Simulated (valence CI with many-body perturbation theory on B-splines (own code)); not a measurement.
# Forbidden lines of At¹²⁺

Method: valence CI with perturbative core correlation (CI+MBPT): five valence electrons over a frozen Dirac-Fock core [Xe] 4f14, a basis of 7 s, 7 p, 8 d, 6 f, 4 g, 1 h functions for each j, with the one-electron correlation potential Σ1, the two-electron term Σ2, the three-electron term Σ3, Breit, model QED; selected CI, second order for the rest, scaled by the run's own slope (own B-spline code, finite nucleus).

No measured spectrum was set against this ion. As an estimate, terms of the open shell hold to 2 to 4 % of their energy, and close levels can change places. Among the levels kept, up to 540 cm⁻¹ of a level comes from second order outside the variational space, and about a tenth of that is noise between levels of different J, which matters for small intervals. The list stops below the first excitations out of the core. Only levels of the ground parity were solved; by the run's estimate the other parity begins above the list, which can be wrong where configurations are misplaced.

Lines 51 to 100 of 120 in falling wavelength, among levels below 456990 cm⁻¹, chosen from the decays that carry over 1 % of a level's rate. Wavelengths and rates use the calculated energies, so an error of 2000 cm⁻¹ moves a line at 260.9 nm by 5.2 % and its rate by three times that or more. Electric multipoles are in the length gauge, E1 and E2 with the static RPA response of the core. Weak lines are less certain than strong ones. Lines between different terms over intervals too small for the method are left out, as are lines whose strength nearly cancels.

Levels are named by their leading jj configuration (3d3/2^4 stands for four electrons in 3d with j = 3/2), which in mixed levels can hold well under half, so a name can repeat and another be missing. Letters in brackets count levels of one name in rising energy.

```
λ vac (nm)                        Upper                        Lower  Type   A (s⁻¹)  Branch %
     260.9    (5d3/2 5d5/2^4) J=7/2 [a]  (5d3/2^2 5d5/2^3) J=5/2 [b]    M1  4.48e+02      15.8
     259.7  (5d3/2^2 5d5/2^3) J=9/2 [a]  (5d3/2^3 5d5/2^2) J=7/2 [a]    M1  3.35e+02      52.4
     254.9  (5d3/2^2 5d5/2^3) J=5/2 [c]  (5d3/2^3 5d5/2^2) J=7/2 [b]    M1  3.53e+02      21.0
     251.3    (5d3/2 5d5/2^4) J=5/2 [a]  (5d3/2^2 5d5/2^3) J=7/2 [a]    M1  6.82e+02      16.3
     249.3     (5d3/2^2 5d5/2^3) J=13/2     (5d3/2^3 5d5/2^2) J=11/2    M1  1.44e+02      97.5
     246.5  (5d3/2^2 5d5/2^3) J=7/2 [c]  (5d3/2^2 5d5/2^3) J=5/2 [a]    M1  4.36e+01       3.9
     245.5  (5d3/2^2 5d5/2^3) J=9/2 [c]     (5d3/2^2 5d5/2^3) J=11/2    M1  3.67e+01       5.0
     239.7  (5d3/2^2 5d5/2^3) J=3/2 [a]  (5d3/2^3 5d5/2^2) J=3/2 [a]    M1  1.04e+03      42.4
     236.0  (5d3/2^2 5d5/2^3) J=5/2 [a]  (5d3/2^3 5d5/2^2) J=5/2 [a]    M1  1.54e+03      77.4
     235.7  (5d3/2^3 5d5/2^2) J=7/2 [a]        (5d3/2^4 5d5/2) J=5/2    M1  3.27e+02      83.5
     230.3    (5d3/2 5d5/2^4) J=3/2 [a]  (5d3/2^2 5d5/2^3) J=5/2 [b]    M1  4.62e+02      13.1
     227.3  (5d3/2^3 5d5/2^2) J=3/2 [a]        (5d3/2^4 5d5/2) J=5/2    M1  1.25e+03      98.6
     226.7  (5d3/2^2 5d5/2^3) J=5/2 [b]  (5d3/2^3 5d5/2^2) J=3/2 [a]    M1  1.64e+02      13.0
     224.6       (5d3/2 5d5/2^4) J=11/2     (5d3/2^2 5d5/2^3) J=13/2    M1  3.30e+02      13.1
     219.7    (5d3/2 5d5/2^4) J=7/2 [a]  (5d3/2^2 5d5/2^3) J=9/2 [a]    M1  9.77e+02      34.5
     218.9  (5d3/2^2 5d5/2^3) J=5/2 [b]  (5d3/2^3 5d5/2^2) J=7/2 [a]    M1  3.02e+02      23.9
     218.3    (5d3/2 5d5/2^4) J=3/2 [a]  (5d3/2^2 5d5/2^3) J=3/2 [a]    M1  1.23e+03      35.1
     213.9  (5d3/2^2 5d5/2^3) J=9/2 [b]      (5d3/2^3 5d5/2^2) J=9/2    M1  9.92e+02      54.3
     213.2    (5d3/2 5d5/2^4) J=5/2 [a]  (5d3/2^2 5d5/2^3) J=5/2 [a]    M1  2.30e+03      55.0
     212.2  (5d3/2^2 5d5/2^3) J=7/2 [b]  (5d3/2^3 5d5/2^2) J=5/2 [b]    M1  1.61e+01       3.6
     207.0  (5d3/2^2 5d5/2^3) J=7/2 [c]  (5d3/2^3 5d5/2^2) J=7/2 [b]    M1  3.91e+02      34.6
     205.3  (5d3/2^2 5d5/2^3) J=7/2 [b]      (5d3/2^3 5d5/2^2) J=9/2    M1  2.36e+02      53.6
     204.8  (5d3/2^3 5d5/2^2) J=3/2 [b]  (5d3/2^3 5d5/2^2) J=5/2 [a]    M1  8.81e+01      24.5
     202.3    (5d3/2 5d5/2^4) J=3/2 [a]  (5d3/2^2 5d5/2^3) J=1/2 [a]    M1  1.18e+03      33.7
     202.1  (5d3/2^2 5d5/2^3) J=7/2 [a]  (5d3/2^3 5d5/2^2) J=5/2 [a]    M1  1.55e+02      17.3
     201.4       (5d3/2 5d5/2^4) J=11/2  (5d3/2^2 5d5/2^3) J=9/2 [a]    M1  4.12e+02      16.3
     201.0    (5d3/2 5d5/2^4) J=5/2 [b]  (5d3/2^2 5d5/2^3) J=5/2 [b]    M1  5.43e+02      23.2
     200.1      (5d3/2^3 5d5/2^2) J=9/2        (5d3/2^4 5d5/2) J=5/2    E2  3.19e-01       3.9
     199.2  (5d3/2^2 5d5/2^3) J=3/2 [b]      (5d3/2^3 5d5/2^2) J=1/2    M1  1.39e+02      19.1
     197.1    (5d3/2 5d5/2^4) J=7/2 [a]  (5d3/2^2 5d5/2^3) J=7/2 [a]    M1  8.39e+02      29.6
     196.9  (5d3/2^2 5d5/2^3) J=9/2 [b]     (5d3/2^3 5d5/2^2) J=11/2    M1  3.41e+02      18.7
     190.9       (5d3/2 5d5/2^4) J=11/2     (5d3/2^2 5d5/2^3) J=11/2    M1  1.52e+03      60.1
     188.5  (5d3/2^2 5d5/2^3) J=3/2 [b]  (5d3/2^3 5d5/2^2) J=5/2 [b]    M1  1.28e+02      17.6
     184.2  (5d3/2^2 5d5/2^3) J=9/2 [b]  (5d3/2^3 5d5/2^2) J=7/2 [a]    M1  3.39e+02      18.6
     183.8      (5d3/2^3 5d5/2^2) J=1/2        (5d3/2^4 5d5/2) J=5/2    E2  5.78e-01       1.4
     183.6  (5d3/2^2 5d5/2^3) J=1/2 [b]      (5d3/2^3 5d5/2^2) J=1/2    M1  4.70e+02      28.8
     183.1    (5d3/2 5d5/2^4) J=5/2 [a]  (5d3/2^3 5d5/2^2) J=7/2 [b]    M1  7.68e+01       1.8
     178.2  (5d3/2^2 5d5/2^3) J=5/2 [c]  (5d3/2^3 5d5/2^2) J=3/2 [a]    M1  2.53e+02      15.0
     177.8  (5d3/2^2 5d5/2^3) J=7/2 [b]  (5d3/2^3 5d5/2^2) J=7/2 [a]    M1  1.38e+01       3.1
     173.5  (5d3/2^2 5d5/2^3) J=7/2 [c]  (5d3/2^3 5d5/2^2) J=5/2 [b]    M1  1.95e+02      17.2
     173.4  (5d3/2^2 5d5/2^3) J=5/2 [c]  (5d3/2^3 5d5/2^2) J=7/2 [a]    M1  7.61e+02      45.2
     172.9    (5d3/2 5d5/2^4) J=7/2 [a]  (5d3/2^2 5d5/2^3) J=5/2 [a]    M1  1.04e+02       3.7
     172.3  (5d3/2^2 5d5/2^3) J=9/2 [c]  (5d3/2^3 5d5/2^2) J=7/2 [b]    M1  4.05e+02      55.1
     168.9  (5d3/2^2 5d5/2^3) J=7/2 [c]      (5d3/2^3 5d5/2^2) J=9/2    M1  4.55e+02      40.2
     168.1  (5d3/2^2 5d5/2^3) J=3/2 [a]  (5d3/2^3 5d5/2^2) J=5/2 [a]    M1  8.48e+02      34.5
     165.0  (5d3/2^2 5d5/2^3) J=3/2 [b]  (5d3/2^3 5d5/2^2) J=3/2 [a]    M1  2.58e+02      35.5
     164.3  (5d3/2^3 5d5/2^2) J=7/2 [b]        (5d3/2^4 5d5/2) J=5/2    M1  4.83e+01      57.9
     159.2    (5d3/2 5d5/2^4) J=5/2 [b]  (5d3/2^3 5d5/2^2) J=3/2 [b]    M1  3.37e+02      14.4
     158.9    (5d3/2 5d5/2^4) J=3/2 [a]  (5d3/2^2 5d5/2^3) J=5/2 [a]    M1  2.89e+02       8.2
     156.4    (5d3/2 5d5/2^4) J=5/2 [a]  (5d3/2^3 5d5/2^2) J=5/2 [b]    M1  6.53e+02      15.6
```

The run behind this took 11 min on one thread of Intel Xeon at 2.3 GHz. The host was shared with other jobs.
